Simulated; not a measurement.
Reactions of CCl3F3Ge, SMILES `F[C](F)(F)[Ge]([Cl])([Cl])[Cl]`.

Isolated molecules relaxed with PBE0-D4/def2-TZVP; ΔE leaves out vibrations. CCSD(T)/CBS adds triple-zeta CCSD(T) − MP2 to the extrapolated MP2 energy (def2 sets, frozen cores). This one scheme is used for every species. Functionals use def2-TZVPP. def2 core potentials past Kr. For Br, Ge, I, Te outer-core shells are correlated without core-valence functions, which leaves a few kJ/mol of doubt a bond. Scalar relativity is left out up to krypton. One conformer a species, not always the lowest.

| reaction | HF/CBS(def2) (kJ/mol) | ωB97X-V (kJ/mol) | CCSD/CBS(def2) (kJ/mol) | ωB97M-V (kJ/mol) | CCSD(T)/CBS(def2) (kJ/mol) |
| --- | --- | --- | --- | --- | --- |
| `F[C](F)(F)[Ge]([Cl])([Cl])[Cl]` + HCl → `[Cl][Ge]([Cl])([Cl])[Cl]` + `FC(F)F` | -141 | -113 | -118 | -112 | -115 |
| `F[C](F)(F)[Ge]([Cl])([Cl])[Cl]` + HBr → `[Cl][Ge]([Cl])([Cl])[Br]` + `FC(F)F` | -145 | -118 | -127 | -119 | -124 |
| `F[C](F)(F)[Ge]([Cl])([Cl])[Cl]` + `OB(O)[TeH]` → `OB(O)[Te]C(F)(F)F` + `[Cl][GeH]([Cl])[Cl]` | -4 | -6 | -8 | -6 | -8 |
| `F[C](F)(F)[Ge]([Cl])([Cl])[Cl]` + `CCNC` → `CC[N](C)[Ge]([Cl])([Cl])[Cl]` + `FC(F)F` | -80 | -73 | -83 | -72 | -84 |
| `F[C](F)(F)[Ge]([Cl])([Cl])[Cl]` + `CC(C)N` → `CC(C)[NH][Ge]([Cl])([Cl])[Cl]` + `FC(F)F` | -92 | -76 | -85 | -75 | -85 |
| `F[C](F)(F)[Ge]([Cl])([Cl])[Cl]` + `[OH][GeH3]` → `FC(F)(F)[O][GeH3]` + `[Cl][GeH]([Cl])[Cl]` | -77 | -49 | -47 | -47 | -42 |
| `F[C](F)(F)[Ge]([Cl])([Cl])[Cl]` + HI → `[Cl][Ge]([Cl])([Cl])[I]` + `FC(F)F` | -143 | -120 | -133 | -120 | -131 |

Largest T1 diagnostic: 0.013, for `OB(O)[Te]C(F)(F)F`.

Wall-clock times of runs on species here (2 to 16 atoms): PBE0-D4/def2-TZVPP single point (17 runs), 0.2 to 13 s each on 2 to 5 threads, plus one NVIDIA H100 GPU for 4 of the runs; PBE0-D4/def2-TZVP vibrational analysis (16 runs), 1.5 s to 6.7 min each on 2 to 5 threads, plus one NVIDIA H100 GPU for 3 of the runs. They ran on various AMD EPYC, Arm Neoverse and Intel Xeon processors (where recorded). Some hosts and some GPUs were shared, and the program was a development build.
